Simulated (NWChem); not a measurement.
## Ionisation of C$_{2}$HCl$_{2}$

```
C
C 1 1.3288
H 1 1.1007 2 121.76
Cl 2 1.6683 1 137.24 3 180.00
Cl 1 1.7559 3 114.27 2 180.00
```
Charge 0, spin multiplicity 2.

The numbers come from NWChem runs, not from measurements. Structure: optimised with UPBE/def2-SVP, a minimum by its harmonic frequencies.

Basis set: def2-TZVP. The species with one electron less has spin multiplicity 3 and keeps the geometry of the parent. Δ marks differences of total energies (open shells unrestricted). −ε marks an orbital energy of the parent. That orbital need not have the symmetry of the hole or added electron in the Δ rows.

B3LYP has NWChem's definition, with VWN1-RPA local correlation. The structure started from a generated list of species. The unpaired electrons of the parent sit in orbitals of symmetry a' (Cs labels of the run); other states weren't searched. No SCF solution was tested for a lower state.

Task: Order these methods by the first vertical ionisation energy they give, lowest first: −ε(beta HOMO) of PBE, −ε(beta HOMO) of BHandHLYP, −ε(beta HOMO) of B3LYP, −ε(beta HOMO) of r2SCAN, ΔBHandHLYP, ΔPBE.

Result: −ε(beta HOMO) of PBE (6.22 eV), −ε(beta HOMO) of r2SCAN (6.45 eV), −ε(beta HOMO) of B3LYP (7.18 eV), −ε(beta HOMO) of BHandHLYP (8.47 eV), ΔPBE (9.40 eV), ΔBHandHLYP (9.63 eV)
